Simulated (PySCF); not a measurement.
**Po: excitation energy**

Po [Xe] 4f14 5d10 6s2 6p4 (3P) → Po [Xe] 4f14 5d10 6s1 6p4 6d1 (high-spin determinant), as a difference of total energies. All numbers are calculated (PySCF 2.14, scalar relativity through the core potential, in aug-cc-pwCVDZ-PP with ECP60MDF (6s5p4d1f, 48 functions)). Correlated levels: valence and next inner shell: nothing frozen outside the core potential. The calculations carry no spin-orbit coupling.

| method | excitation energy (eV) |
| --- | --- |
| UHF | 17.748 |
| MP2 (valence and next inner shell) | 18.912 |
| SCS-MP2 (valence and next inner shell) | 18.747 |
| CCSD (valence and next inner shell) | 18.006 |
| CCSD(T) (valence and next inner shell) | 17.218 |

Task: How much does correlation contribute at CCSD(T) (valence and next inner shell)?

Result: 17.218 − (17.748) = -0.530 eV, measured against UHF.

Spin-orbit coupling is strong in these open shells (close to jj coupling). The scalar numbers leave it out and a first-order estimate fails, so it can dominate the gap to the real levels.

The upper state lies above the first ionisation limit, where it may autoionise and the basis confines it.

The promoted electron is Rydberg-like, and one or two diffuse shells describe it only roughly, which tends to raise the upper state.

The coupled-cluster amplitudes are large for the upper state (T1 above 0.03 or a double amplitude above 0.15), so a single reference is strained.

One determinant can mix LS terms or lose the atom's symmetry, so its energy needn't be that of a pure term.
